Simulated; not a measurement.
All-electron atom: the germanium ion Ge4+ in [Ar] 3d9.5 4p0.5 (fractional occupations, a model configuration). All-electron calculation, scalar-relativistic Kohn-Sham, exchange-only B88, spin-polarised, spherical densities, point nucleus; open shells are filled with parallel spins first. Program: a radial shooting solver on a logarithmic mesh with Libxc functionals.

Radial electron density D(r) = 4 pi r^2 rho(r):

| r (bohr) | D(r) (e/bohr) | spin D(r) |
|---|---|---|
| 0.002666 | 1.968 | -0.0000182 |
| 0.00303 | 2.467 | -0.0000226 |
| 0.003472 | 3.124 | -0.0000283 |
| 0.003946 | 3.886 | -0.0000348 |
| 0.004521 | 4.880 | -0.0000427 |
| 0.005138 | 6.017 | -0.0000513 |
| 0.005886 | 7.471 | -0.0000613 |
| 0.00669 | 9.102 | -0.0000710 |
| 0.007665 | 11.14 | -0.0000805 |
| 0.008711 | 13.37 | -0.0000867 |
| 0.009981 | 16.06 | -0.0000870 |
| 0.01134 | 18.88 | -0.0000763 |
| 0.013 | 22.14 | -0.0000446 |
| 0.01477 | 25.37 | 0.0000166 |
| 0.01692 | 28.85 | 0.000134 |
| 0.01923 | 31.99 | 0.000321 |
| 0.02204 | 34.97 | 0.000639 |
| 0.02504 | 37.22 | 0.00110 |
| 0.02869 | 38.79 | 0.00184 |
| 0.03261 | 39.33 | 0.00285 |
| 0.03736 | 38.86 | 0.00436 |
| 0.04246 | 37.55 | 0.00632 |
| 0.04865 | 35.55 | 0.00910 |
| 0.05529 | 33.60 | 0.0125 |
| 0.06335 | 32.11 | 0.0170 |
| 0.072 | 31.82 | 0.0221 |
| 0.08249 | 33.10 | 0.0286 |
| 0.09375 | 35.78 | 0.0359 |
| 0.1074 | 39.62 | 0.0453 |
| 0.1221 | 43.16 | 0.0568 |
| 0.1399 | 45.51 | 0.0739 |
| 0.159 | 45.37 | 0.0979 |
| 0.1821 | 42.29 | 0.137 |
| 0.207 | 37.15 | 0.191 |
| 0.2371 | 30.82 | 0.272 |
| 0.2695 | 25.80 | 0.370 |
| 0.3088 | 22.99 | 0.491 |
| 0.3509 | 23.11 | 0.608 |
| 0.4021 | 25.29 | 0.711 |
| 0.457 | 27.59 | 0.764 |
| 0.5236 | 28.51 | 0.758 |
| 0.595 | 27.06 | 0.694 |
| 0.6817 | 23.19 | 0.583 |
| 0.7748 | 18.26 | 0.467 |
| 0.8877 | 12.88 | 0.367 |
| 1.009 | 8.522 | 0.314 |
| 1.156 | 5.083 | 0.305 |
| 1.314 | 2.959 | 0.327 |
| 1.505 | 1.625 | 0.354 |
| 1.711 | 0.9388 | 0.358 |
| 1.96 | 0.5472 | 0.323 |
| 2.228 | 0.3365 | 0.256 |
| 2.552 | 0.1932 | 0.170 |
| 2.9 | 0.1036 | 0.0979 |
| 3.323 | 0.04542 | 0.0444 |
| 3.777 | 0.01719 | 0.0170 |
| 4.327 | 0.004790 | 0.00477 |
| 4.918 | 0.001102 | 0.00110 |
| 5.634 | 0.0001676 | 0.000168 |

D(r) has 3 maxima, at r = 0.0329, 0.148, 0.515 bohr, and minima at 0.0697, 0.327 bohr, inside which lie 2.09, 10.97 electrons.

Cost: the calculation behind this took 0.36 s of wall time on one thread (processor not recorded).
